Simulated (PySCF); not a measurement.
**Bonding in `C=C[P+](C)(C=C)CC`**

Compound: C7H14P (charge +1).
Atom-mapped SMILES: `[CH2:1]=[CH:2][P+:3]([CH3:4])([CH:5]=[CH2:6])[CH2:7][CH3:8]` (hydrogens: H9, H10 on C1; H11 on C2; H12, H13, H14 on C4; H15 on C5; H16, H17 on C6; H18, H19 on C7; H20, H21, H22 on C8)

Cartesian coordinates in Å at the GFN2-xTB level; atoms count from 1:
```xyz
22
C7H14P angstrom
C     -2.0226   -1.7481   -1.2363
C     -1.7730   -1.1439   -0.0837
P     -0.3240   -0.1033    0.1826
C     -0.4346    0.5788    1.8514
C     -0.2909    1.1986   -1.0579
C     -0.3572    2.4923   -0.7839
C      1.1904   -1.1069   -0.0116
C      2.4499   -0.2771    0.2136
H     -1.3738   -1.6586   -2.0932
H     -2.8982   -2.3624   -1.3687
H     -2.4374   -1.2341    0.7660
H      0.3878    1.2700    2.0313
H     -1.3841    1.1020    1.9670
H     -0.3835   -0.2369    2.5734
H     -0.2184    0.8346   -2.0759
H     -0.3345    3.2303   -1.5688
H     -0.4328    2.8740    0.2210
H      1.1748   -1.5220   -1.0241
H      1.1335   -1.9406    0.6939
H      2.5237    0.0586    1.2450
H      3.3282   -0.8799   -0.0031
H      2.4665    0.5940   -0.4391
```

Bond orders from the PBE0/pcSseg-1 density (PySCF). Isolated species at its GFN2-xTB geometry (one conformer only).

(1) How far do the computed orders between heavy atoms stray from the drawn ones?

(2) Set the Mayer orders of the bonds between heavy atoms beside their lengths.

## Answers

(1) The largest departure is 0.095, at P3–C4 (drawn single, 1.095).

(2) 
```json
{"bond": "C1–C2", "drawn as": "double", "length (Å)": "1.325", "Mayer order": "1.928"}
{"bond": "C2–P3", "drawn as": "single", "length (Å)": "1.804", "Mayer order": "0.967"}
{"bond": "P3–C4", "drawn as": "single", "length (Å)": "1.806", "Mayer order": "1.095"}
{"bond": "P3–C5", "drawn as": "single", "length (Å)": "1.799", "Mayer order": "0.985"}
{"bond": "C5–C6", "drawn as": "double", "length (Å)": "1.324", "Mayer order": "1.936"}
{"bond": "P3–C7", "drawn as": "single", "length (Å)": "1.827", "Mayer order": "1.013"}
{"bond": "C7–C8", "drawn as": "single", "length (Å)": "1.525", "Mayer order": "1.033"}
```

Bonds between the same two heavy elements. C–C: lowest C7–C8 (1.033, 1.525 Å), highest C5–C6 (1.936, 1.324 Å). C–P: lowest C2–P3 (0.967, 1.804 Å), highest P3–C4 (1.095, 1.806 Å); in 3 of the 6 pairs the longer bond (by over 0.003 Å) has the higher order (by 0.02 or more).

And the bonds to hydrogen?

C–H: 0.90 to 0.96 (14 bonds).

Sum the orders of all bonds at each heavy atom with more than one neighbour and set the sums beside the valence in the SMILES.

C1 3.819 (drawn 4), C2 3.826 (drawn 4), P3 4.060 (drawn 4), C4 3.851 (drawn 4), C5 3.839 (drawn 4), C6 3.818 (drawn 4), C7 3.861 (drawn 4), C8 3.894 (drawn 4). Orders between atoms that aren't bonded are not in these sums.

Mayer orders depend on the basis set.

The run behind these numbers computed NMR shieldings as well. Cost: about 1.9 min of CPU time on one thread; the machine was shared, so the figure is rough.
